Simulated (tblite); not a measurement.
Compound: C₆H₇OSi (doublet state).
Structure used (GFN2-xTB), in Å, numbered top down from 1:
```
atom  x, y, z in Å
C1     0.711   -1.019    2.427
C2     0.589   -0.530    1.336
C3     0.541    0.064    0.054
C4    -0.623    0.271   -0.616
C5    -1.911   -0.082   -0.108
C6    -3.054    0.144   -0.761
O7     1.712    0.439   -0.501
Si8    3.296    0.216   -0.276
H9     0.769   -1.452    3.381
H10   -0.567    0.737   -1.590
H11   -1.927   -0.556    0.865
H12   -3.067    0.615   -1.729
H13   -4.008   -0.134   -0.348
H14    3.838    1.372   -0.956
H15    3.698   -0.076    1.088
```

All values are computed: GFN2-xTB (tblite) harmonic vibrations without scaling, gas phase. Against measured fundamentals such values can be off by several per cent, at times by over 20. Modes of hydrogen on silicon can be 10 to 20 % off. One conformer, not necessarily the lowest. Open shells enter through the occupations alone, without spin polarisation, and single modes of such species can be off by tens of per cent.

Harmonic wavenumbers (cm⁻¹): 65.6, 95.8, 110.9, 116.3, 145.4, 205.7, 234.2, 258.8, 376.4, 397.3, 507.2, 515.8, 546.8, 605.0, 631.8, 655.6, 676.7, 716.1, 762.2, 825.9, 857.5, 917.5, 976.0, 1007.7, 1197.8, 1203.0, 1271.2, 1307.0, 1412.1, 1570.1, 1627.9, 2232.9, 2346.5, 2400.4, 3056.4, 3083.5, 3103.3, 3135.4, 3391.3.

A = 3299, B = 930.2, C = 727.6 MHz; mass 123.027 u (most abundant isotopes); point group C1, symmetry number 1; spin multiplicity 2.

Question: What is the zero-point energy?

Answer: ½Σν̃ = 22274 cm⁻¹ = 266.45 kJ/mol.

Question: Entropy at 200 K, 1 bar (ideal gas, RRHO, classical rotation)?

Answer: Translation 160.57, rotation 117.84, vibration 79.76, spin (R ln 2) 5.76: S = 363.9 J/(mol K).

Question: And Cp and H(200 K) − H(0)?

Answer: Cp = 122.75 J/(mol K), of which vibrations give 89.49 (their classical limit is 39 R = 324.3); H(200 K) − H(0) = 15.68 kJ/mol without the zero-point energy, 9.03 from vibrations.

Question: Blend soft modes into free rotors: weight 1/[1 + (100 cm⁻¹/ν̃)⁴] for the oscillator and the rest for a rotor with moment μB/(μ + B), μ = h/(8π²ν), B = 10⁻⁴⁴ kg m². What vibrational entropy results?

Answer: 76.91 J/(mol K) in place of 79.76, which changes −T·S at 200 K by +0.57 kJ/mol.

Question: What must be added to the electronic energy to get the Gibbs energy at 200 K and 1 bar?

Answer: ZPE + [H(200 K) − H(0)] − T·S = 266.45 + 15.68 − 72.79 = 209.34 kJ/mol.

Hindered rotation and anharmonicity are outside this model. Other conformers, if any are populated, would add a mixing term that is left out. The structure is chiral; the term R ln 2 for an equal mix with its mirror image is left out.

The GFN2-xTB harmonic vibrations run behind this (15 atoms in its input) needed 0.51 s (wall time) on one thread of Arm Neoverse V1. The host was shared, so the time is rough.
